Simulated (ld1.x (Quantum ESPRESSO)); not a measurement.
## actinium, TM: configuration errors across variants

* Element: Ac (Z = 89)
* Generator: ld1.x (Quantum ESPRESSO) 7.5
* Type: norm-conserving Troullier–Martins (Kleinman–Bylander form)
* Functional: revPBE
* Relativity: scalar-relativistic
* Frozen core: [Rn]
* Valence charge: 3
* Reference configuration: 6d1 7s1.75 7p0.25
* Partial waves: 7p (bound): rc 3.95 bohr; 6d (bound): rc 3.35 bohr; 5f channel at 0.2 Ry: rc 3.75 bohr; 7s (bound): rc 3.95 bohr
* Local potential: the s channel
* Core correction: a·sin(br)/r model core inside 1.80 bohr

All-electron excitation energies from the reference (eV): (1) 6d1 7s2 7p0 -0.689; (2) 6d1 7s1 7p0 5.502; (3) 6d1 7s0 7p0 16.627; (4) 6d1.5 7s1.5 7p0 0.165; (5) 6d2 7s1 7p0 1.044; (6) 6d2 7s0 7p0 6.765; (7) 6d1 7s0 7p1 9.022.

Errors AE − PS in meV (a dash: test not solved or not reliable):

| change | (1) | (2) | (3) | (4) | (5) | (6) | (7) | bound ghosts |
| --- | --- | --- | --- | --- | --- | --- | --- | --- |
| base | -0.4 | -8.0 | -74 | -11 | -35 | -62 | -25 | none |
| wave 6d (bound): rc 3.35 bohr becomes 6d (bound): rc 2.16 bohr | -0.4 | -8.0 | -74 | -11 | -34 | -61 | -26 | none |
| wave 6d (bound): rc 3.35 bohr becomes 6d (bound): rc 2.58 bohr | -0.4 | -8.0 | -74 | -11 | -34 | -60 | -25 | none |
| wave 6d (bound): rc 3.35 bohr becomes 6d (bound): rc 3.16 bohr | -0.4 | -8.0 | -74 | -11 | -34 | -61 | -25 | none |
| wave 6d (bound): rc 3.35 bohr becomes 6d (bound): rc 3.64 bohr | -0.4 | -8.0 | -74 | -11 | -35 | -63 | -25 | none |
| wave 6d (bound): rc 3.35 bohr becomes 6d (bound): rc 3.88 bohr | -0.4 | -8.0 | -74 | -11 | -35 | -63 | -25 | none |
| wave 6d (bound): rc 3.35 bohr becomes 6d (bound): rc 4.22 bohr | -0.4 | -8.0 | -75 | -11 | -34 | -61 | -26 | none |
| wave 6d (bound): rc 3.35 bohr becomes 6d (bound): rc 4.74 bohr | -0.4 | -8.4 | -80 | -9.2 | -28 | -53 | -28 | none |
| wave 6d (bound): rc 3.35 bohr becomes 6d (bound): rc 5.00 bohr | -0.4 | -8.7 | -84 | -7.9 | -24 | -48 | -29 | none |

(1) Give the same row for: wave 6d (bound): rc 3.35 bohr becomes 6d (bound): rc 2.98 bohr.

## Answers

(1) -0.4, -8.0, -74, -11, -34, -60, -25; bound ghosts: none.

Run times: 10 timed runs behind this took 2.1 to 2.2 s of wall time each (median 2.2 s), on one thread (processor not recorded).
